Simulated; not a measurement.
The numbers below are computed, except where a source is named.
Q: The mean radii <r> (bohr) of the occupied orbitals of an atom or ion are listed with their occupations. Level of theory: Dirac Kohn-Sham, relativistic LDA (MacDonald-Vosko exchange, VWN5 correlation), spin-unpolarised, spherical densities, finite nucleus; Fermi nuclear charge, rms radius of each element as measured or else 0.836 A^(1/3) + 0.57 fm (a radial shooting solver on a logarithmic mesh with Libxc functionals).

| orbital | occ. | <r> |
|---|---|---|
| 1s1/2 | 2 | 0.01267 |
| 2s1/2 | 2 | 0.05230 |
| 2p1/2 | 2 | 0.04200 |
| 2p3/2 | 4 | 0.05287 |
| 3s1/2 | 2 | 0.1364 |
| 3p1/2 | 2 | 0.1276 |
| 3p3/2 | 4 | 0.1470 |
| 3d3/2 | 4 | 0.1263 |
| 3d5/2 | 6 | 0.1320 |
| 4s1/2 | 2 | 0.2946 |
| 4p1/2 | 2 | 0.2917 |
| 4p3/2 | 4 | 0.3294 |
| 4d3/2 | 4 | 0.3236 |
| 4d5/2 | 6 | 0.3345 |
| 4f5/2 | 6 | 0.3183 |
| 4f7/2 | 8 | 0.3235 |
| 5s1/2 | 2 | 0.5989 |
| 5p1/2 | 2 | 0.6169 |
| 5p3/2 | 4 | 0.6915 |
| 5d3/2 | 4 | 0.7482 |
| 5d5/2 | 6 | 0.7714 |
| 6s1/2 | 2 | 1.177 |
| 6p1/2 | 2 | 1.245 |
| 5f5/2 | 2 | 0.9270 |
| 6p3/2 | 1 | 1.371 |

Name the element and its charge.

A: Z = 97, berkelium, charge +12: Bk12+ in [Hg] 5f(5/2: 2, 7/2: 0) 6p(1/2: 2, 3/2: 1). The 1s radius gives Z: for a bare nucleus <r> = (2 gamma + 1)/(2Z) with gamma = sqrt(1 - (Z/c)^2), 0.01244 bohr for Z = 97, and screening makes it slightly larger (0.01267 here). The occupations add up to 85, and the charge is Z minus that.

Run time: the run behind this took 0.19 s (wall time) on one thread (processor not recorded).
